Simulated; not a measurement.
Values are calculated unless marked as measured or tabulated.
All-electron atom: Po21+ in [Kr] 4d10 4f14 5s2 5p1.

Code: a radial shooting solver on a logarithmic mesh with Libxc functionals. Model: scalar-relativistic Kohn-Sham, SCAN, spin-polarised, spherical densities, finite nucleus; open shells are filled with parallel spins first (spin-orbit coupling, left out, can overturn this in heavy ions); meta-GGA in the generalised Kohn-Sham scheme; Fermi nuclear charge, rms radius 5.5628 fm.

Energy parts (Ry):
part                        energy
total                  -44040.1685
kinetic                 50138.9621
electron-nucleus      -107838.3971
Hartree                 14429.9969
exchange-correlation     -770.7304

Orbitals (lengths in bohr, moments of r in powers of bohr):
orbital	occ.	eigenvalue (Ry)	<r^2>
1s up	1	-6896.813	0.0003356
1s down	1	-6896.794	0.0003356
2s up	1	-1277.710	0.005068
2s down	1	-1277.699	0.005068
2p up	3	-1095.469	0.004355
2p down	3	-1095.452	0.004355
3s up	1	-338.6074	0.03247
3s down	1	-338.5948	0.03247
3p up	3	-286.4317	0.03386
3p down	3	-286.4164	0.03386
3d up	5	-234.7445	0.02809
3d down	5	-234.7267	0.02809
4s up	1	-106.4856	0.1528
4s down	1	-106.4680	0.1529
4p up	3	-89.21959	0.1744
4p down	3	-89.20421	0.1743
4d up	5	-69.65023	0.1919
4d down	5	-69.62379	0.1915
4f up	7	-48.22591	0.1997
4f down	7	-48.18397	0.1988
5s up	1	-45.48455	0.6145
5s down	1	-45.16027	0.6123
5p up	1	-39.64334	0.7196

The highest occupied level is 5p up at -539.38 eV. Summed over all electrons, <r^2> = 8.591 bohr^2, which gives a Langevin (diamagnetic) susceptibility term of -6.8 x 10^-6 cm^3/mol. The spin density at the nucleus is -15.98 e/bohr^3 (1s -3.00, 2s 1.31, 3s 6.64, 4s 13.21, 5s -34.13). The density falls to 0.001 e/bohr^3 at r = 1.63 bohr. Spin moment in Bohr magnetons: 1. The electron density at the nucleus is 3.488e+06 e/bohr^3 (large components only). For comparison, the ionisation energy in NIST's Atomic Spectra Database is 590 eV (theoretical). In exact Kohn-Sham theory the highest level is minus the ionisation energy; the functional's error, spin-orbit coupling or QED terms that a run lacks, the filling of open shells and the uncertainty of a tabulated value can all part the two.

Empty levels of this run are not shown, since the potential may be unsettled where no density lies.

Time and hardware: the calculation behind this took 0.25 s (wall time) on one thread (processor not recorded).
